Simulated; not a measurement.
Question: Ionisation ladder of lawrencium, from Lr88+ to Lr99+. Each ion is in the ground configuration listed by NIST, and IE = E(next ion) - E(this ion). Method: non-relativistic Kohn-Sham, TPSS, spin-polarised, spherical densities, point nucleus; open shells are filled with parallel spins first (spin-orbit coupling, left out, can overturn this in heavy ions); meta-GGA in the generalised Kohn-Sham scheme; relativity is left out, which matters for an element this heavy; computed with a radial shooting solver on a logarithmic mesh with Libxc functionals.

| species | configuration | IE, Delta-SCF (eV) | -e(HOMO) (eV) | HOMO |
|---|---|---|---|---|
| Lr88+ | [Ne] 3s2 3p3 | ? | 12758.1 | 3p up |
| Lr89+ | [Ne] 3s2 3p2 | 13011.6 | 12927.8 | 3p up |
| Lr90+ | [Ne] 3s2 3p1 | 13176.5 | 13095.0 | 3p up |
| Lr91+ | [Ne] 3s2 | 13519.7 | 13451.3 | 3s |
| Lr92+ | [Ne] 3s1 | 13694.0 | 13625.4 | 3s up |
| Lr93+ | [Ne] | 31617 | 31395 | 2p |
| Lr94+ | [He] 2s2 2p5 | ? | 31838 | 2p down |
| Lr95+ | [He] 2s2 2p4 | ? | 32274 | 2p down |
| Lr96+ | [He] 2s2 2p3 | 33077 | 32850 | 2p up |
| Lr97+ | [He] 2s2 2p2 | 33525 | 33302 | 2p up |
| Lr98+ | [He] 2s2 2p1 | 33960 | 33746 | 2p up |
| Lr99+ | [He] 2s2 | ? | 34418 | 2s |

Estimate the withheld Delta-SCF values.

Answer: Lr88+: 12843.1 eV (NIST 13300); Lr94+: 32057 eV (NIST 32900); Lr95+: 32484 eV (NIST 33400); Lr99+: 34570 eV (NIST 43200).

Run times: 13 timed runs behind this took 0.05 to 0.12 s of wall time each (median 0.06 s), on one thread (processor not recorded).
